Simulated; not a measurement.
Reactions of BrH5Si2 (`[SiH3][SiH2]Br`).

Computed with an electronic-structure code on PBE0-D4/def2-TZVP structures; ΔE is electronic, products minus reactants. CCSD(T)/CBS is the MP2 limit (def2-TZVPP, def2-QZVPP) plus CCSD(T) − MP2 in def2-TZVPP, frozen cores. This one scheme is used for every species. DFT in def2-TZVPP. For Br, Ge outer-core shells are correlated without core-valence functions, which leaves a few kJ/mol of doubt a bond. Scalar relativity is left out up to krypton. One conformer a species, not always the lowest.

| reaction | CCSD(T)/CBS(def2) (kJ/mol) |
| --- | --- |
| `[SiH3][SiH2]Br` + `CB(N)F` → `CB(N)[SiH2][SiH3]` + `FBr` | ? |
| `[SiH3][SiH2]Br` + `C#CO` → `C#CO[SiH2]Br` + SiH₄ | -92 |
| `[SiH3][SiH2]Br` + `S[SiH2]CCl` → `[SiH3][SiH2]S` + `ClC[SiH2]Br` | 4 |
| `[SiH3][SiH2]Br` + `OBF` → `FBO[SiH2][SiH3]` + HBr | ? |
| `[SiH3][SiH2]Br` + `C#C[SiH](F)F` → `F[SiH](F)C#C[SiH3]` + `[SiH3]Br` | -32 |
| `[SiH3][SiH2]Br` + `[OH][GeH2][C]1=CN1` → `Br[SiH2]C1=CN1` + `[OH][GeH2][SiH3]` | -23 |
| `[SiH3][SiH2]Br` + `[NH2][GeH3]` → `[SiH3][SiH2][NH][GeH3]` + HBr | 41 |
| `[SiH3][SiH2]Br` + `O[C@@H](F)[Si@H](O)F` → `OC(F)[SiH3]` + `O[SiH](F)[SiH2]Br` | 18 |
| `[SiH3][SiH2]Br` + `CC(C)N` → `N[SiH]([SiH3])Br` + `CCC` | -121 |
| `[SiH3][SiH2]Br` + `C=CSC[SiH3]` → `C=CS[SiH3]` + `[SiH3]C[SiH2]Br` | ? |

(1) Fill in the missing values. (Best estimate.)

Largest T1 diagnostic: 0.013, for `FBO[SiH2][SiH3]`.

## Answers

(1) Computed: `[SiH3][SiH2]Br` + `CB(N)F` → `CB(N)[SiH2][SiH3]` + `FBr`: +486.1 kJ/mol; `[SiH3][SiH2]Br` + `OBF` → `FBO[SiH2][SiH3]` + HBr: +13.6 kJ/mol; `[SiH3][SiH2]Br` + `C=CSC[SiH3]` → `C=CS[SiH3]` + `[SiH3]C[SiH2]Br`: -113.8 kJ/mol.

Wall times of runs on species here (2 to 15 atoms): PBE0-D4/def2-TZVPP single point (30 runs), 0.45 to 4.2 s each; PBE0-D4/def2-TZVP vibrational analysis (24 runs), 3.5 s to 3.6 min each. They ran on 2 to 4 threads of various AMD EPYC, Arm Neoverse and Intel Xeon processors (where recorded). Some hosts were shared with other jobs. The program was a development build.
